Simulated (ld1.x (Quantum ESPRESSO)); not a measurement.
## Configuration tests for Lu (Z = 71) (PAW)

ld1.x (Quantum ESPRESSO) 7.5 input, shortened:

```
&input
   title='Lu', zed=71., rel=1, dft='PZ', iswitch=3,
   config='[Xe] 4f14 5d0 6s0 6p0'
 /
 &inputp
   pseudotype=3, lpaw=.true., tm=.true., lloc=-1, rcloc=2.10,
   nlcc=.false.,
   which_augfun='BESSEL', rmatch_augfun=1.05
 /
8
5S  1  0   2.00   0.00  1.55  1.80  0.0
6S  2  0   0.00   0.00  1.55  1.80  0.0
5P  2  1   6.00   0.00  2.05  2.30  0.0
6P  3  1   0.00   0.00  2.05  2.30  0.0
5D  3  2   0.00   0.00  2.10  2.20  0.0
5D  3  2   0.00  -0.65  2.10  2.20  0.0
4F  4  3  14.00   0.00  1.00  1.10  0.0
4F  4  3   0.00   1.35  1.00  1.10  0.0
 &test
   configts(1)='4f14 5s2 5p6 5d0 6s0 6p0'
 /
```

Energies are relative to the spin-unpolarised reference configuration 4f14 5s2 5p6 5d0 6s0 6p0; without spin polarisation the order of configurations can differ from experiment. Not all tests gave a result: test run stopped at test 7 of 9 (negative rho).

Its overlap operator is not positive definite in a basis up to 400 Ry (lowest eigenvalue s -0.16, p -52.30), so the file is unfit for use: the generalised eigenproblem breaks down once the basis is large enough, and its test numbers describe a broken file.

```json
{"valence configuration": "4f14 5s2 5p6 5d1 6s2 6p0", "charge": "0", "ΔE all-electron (eV)": "-41.365", "error AE − PS (meV)": "-12"}
{"valence configuration": "4f14 5s2 5p6 5d1 6s1 6p0", "charge": "+1", "ΔE all-electron (eV)": "-33.784", "error AE − PS (meV)": "-11"}
{"valence configuration": "4f14 5s2 5p6 5d1 6s0 6p0", "charge": "+2", "ΔE all-electron (eV)": "-20.212", "error AE − PS (meV)": "-8.6"}
{"valence configuration": "4f13 5s2 5p6 5d0 6s0 6p0", "charge": "+4", "ΔE all-electron (eV)": "47.086", "error AE − PS (meV)": "-258"}
{"valence configuration": "4f13 5s2 5p6 5d2 6s1 6p0", "charge": "+1", "ΔE all-electron (eV)": "-22.356", "error AE − PS (meV)": "-185"}
{"valence configuration": "4f14 5s2 5p6 5d1 6s1 6p1", "charge": "0", "ΔE all-electron (eV)": "-37.848", "error AE − PS (meV)": "-159"}
```

The ghost test of this file was not conclusive.

Timing: the run behind this took 2.7 s of wall time on one thread (processor not recorded).
